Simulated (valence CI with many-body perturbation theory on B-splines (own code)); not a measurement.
## Hyperfine factors and g values of Fr⁸²⁺

Calculated by valence CI with perturbative core correlation (CI+MBPT): three valence electrons over a frozen Dirac-Fock core [He], radial functions for each j: 11 s, 11 p, 10 d, 8 f, 5 g, 2 h, with the one-electron correlation potential Σ1 (screened to all orders), the two-electron term Σ2, the three-electron term Σ3, Breit, model QED; selected single and double excitations, second order for the rest, scaled by the run's own slope (own B-spline code, finite nucleus).

No measured spectrum was set against this ion. As an estimate, large intervals hold to a few tenths of a per cent, small ones and those within an open d or f shell to about a per cent.

A/g_I is the dipole constant over the nuclear g factor μ/I (μ in nuclear magnetons, uniformly magnetised nucleus), B/Q the quadrupole constant per barn. Both hold the static response of the core; the bare values leave it out. Large factors of s and p1/2 electrons are usually good to 5 to 10 %; those of open d and f shells near neutrality can be off by tens of per cent, and small factors of p3/2, d and f electrons come from cancelling terms and can be off by a factor of two or in sign, in half-filled shells by more. B is blank for J = 1/2, where it vanishes, and for nearly pure S terms. Energies count from the lowest level.

Levels are named by their leading jj configuration (3d3/2^4 stands for four electrons in 3d with j = 3/2), which in mixed levels can hold well under half, so a name can repeat and another be missing. Letters in brackets count levels of one name in rising energy.

| Level | E (Ry) | g | A/g_I (MHz) | A/g_I bare | B/Q (MHz/b) | B/Q bare |
| --- | --- | --- | --- | --- | --- | --- |
| (2s^2 2p1/2) J=1/2 | 0.0 | 0.592 | 1.76e+07 | 1.76e+07 |  |  |
| (2s 2p1/2^2) J=1/2 | 26.8 | 1.972 | 5.16e+07 | 5.11e+07 |  |  |
| (2s^2 2p3/2) J=3/2 | 229.0 | 1.282 | 1460000 | 1480000 | 2980000 | 2980000 |
| (2s 2p1/2 2p3/2) J=3/2 [a] | 248.1 | 1.597 | 1.18e+07 | 1.17e+07 | 2330000 | 2330000 |
| (2s 2p1/2 2p3/2) J=5/2 | 251.2 | 1.281 | 1.47e+07 | 1.47e+07 | 2720000 | 2730000 |
| (2s 2p1/2 2p3/2) J=1/2 | 258.2 | 1.276 | -2.07e+07 | -2.04e+07 |  |  |
| (2s 2p1/2 2p3/2) J=3/2 [b] | 258.3 | 0.962 | -43700 | 36200 | 1410000 | 1410000 |
| (2p1/2^2 2p3/2) J=3/2 | 285.7 | 1.290 | 1370000 | 1430000 | 2900000 | 2910000 |
| (2s 2p3/2^2) J=5/2 | 478.4 | 1.405 | 1.16e+07 | 1.15e+07 | 243000 | 243000 |
| (2s 2p3/2^2) J=1/2 | 488.5 | 1.909 | 5.20e+07 | 5.15e+07 |  |  |
| (2s 2p3/2^2) J=3/2 | 488.6 | 1.153 | -8680000 | -8530000 | -196000 | -196000 |
| (2p1/2 2p3/2^2) J=3/2 | 510.1 | 1.420 | -1880000 | -1790000 | 97100 | 97200 |
| (2p1/2 2p3/2^2) J=5/2 | 511.7 | 1.144 | 4650000 | 4680000 | -7460 | -7470 |
| (2p1/2 2p3/2^2) J=1/2 | 517.2 | 0.592 | 1.77e+07 | 1.76e+07 |  |  |
| (2p3/2^3) J=3/2 | 743.1 | 1.275 | 1400000 | 1460000 | -3010000 | -3020000 |
| (2s^2 3s) J=1/2 | 1152.7 | 1.971 | 1.53e+07 | 1.52e+07 |  |  |
| (2s^2 3p1/2) J=1/2 | 1161.3 | 0.645 | 5390000 | 5370000 |  |  |
| (2s 2p1/2 3s) J=1/2 [a] | 1170.7 | 2.343 | 3.01e+07 | 2.98e+07 |  |  |
| (2s 2p1/2 3s) J=3/2 | 1173.1 | 1.505 | 2.83e+07 | 2.81e+07 | -149000 | -149000 |
| (2s 2p1/2 3s) J=1/2 [b] | 1176.1 | 0.655 | 2.65e+07 | 2.64e+07 |  |  |
| (2s 2p1/2 3p1/2) J=1/2 [a] | 1177.9 | 0.244 | -2620000 | -2520000 |  |  |
| (2s 2p1/2 3p1/2) J=3/2 | 1180.3 | 1.060 | 2.51e+07 | 2.49e+07 | -145000 | -145000 |
| (2s 2p1/2 3p1/2) J=1/2 [b] | 1184.9 | 1.876 | 5.26e+07 | 5.21e+07 |  |  |
| (2p1/2^2 3s) J=1/2 | 1202.2 | 1.973 | 1.50e+07 | 1.48e+07 |  |  |
| (2p1/2^2 3p1/2) J=1/2 | 1208.9 | 0.635 | 5440000 | 5420000 |  |  |
| (2s^2 3p3/2) J=3/2 | 1228.9 | 1.312 | 453000 | 464000 | 943000 | 944000 |
| (2s^2 3d3/2) J=3/2 | 1234.0 | 0.778 | 283000 | 283000 | 182000 | 183000 |
| (2s 2p1/2 3p3/2) J=3/2 [a] | 1246.8 | 1.378 | 2200000 | 2190000 | 930000 | 931000 |
| (2s 2p1/2 3p3/2) J=5/2 | 1249.1 | 1.279 | 1.23e+07 | 1.22e+07 | 723000 | 724000 |
| (2s 2p1/2 3p3/2) J=3/2 [b] | 1249.9 | 1.232 | 7880000 | 7830000 | 308000 | 308000 |
| (2s 2p1/2 3p3/2) J=1/2 | 1250.2 | 1.337 | -2.25e+07 | -2.23e+07 |  |  |
| (2s 2p1/2 3d3/2) J=3/2 [a] | 1250.9 | 0.576 | -4180000 | -4120000 | 179000 | 180000 |
| (2s^2 3d5/2) J=5/2 | 1251.5 | 1.196 | 2020000 | 2010000 | 273000 | 274000 |
| (2s 2p1/2 3d3/2) J=5/2 | 1253.6 | 0.980 | 1.41e+07 | 1.40e+07 | 42000 | 42900 |
| (2s 2p1/2 3d3/2) J=3/2 [b] | 1255.0 | 1.120 | 1.39e+07 | 1.37e+07 | 147000 | 147000 |
| (2s 2p1/2 3d3/2) J=1/2 | 1255.3 | 0.445 | -2.28e+07 | -2.26e+07 |  |  |
| (2s 2p1/2 3d5/2) J=5/2 [a] | 1268.8 | 1.288 | 3060000 | 3030000 | 197000 | 198000 |
| (2s 2p1/2 3d5/2) J=7/2 | 1271.3 | 1.206 | 1.01e+07 | 9990000 | 41000 | 42100 |
| (2s 2p1/2 3d5/2) J=3/2 | 1272.2 | 1.137 | -1.30e+07 | -1.28e+07 | 138000 | 139000 |
| (2s 2p1/2 3d5/2) J=5/2 [b] | 1272.2 | 1.074 | 1170000 | 1180000 | 276000 | 277000 |

Run time: the calculation behind this took 94 s on one thread of Arm Neoverse V1. The host was shared with other jobs.
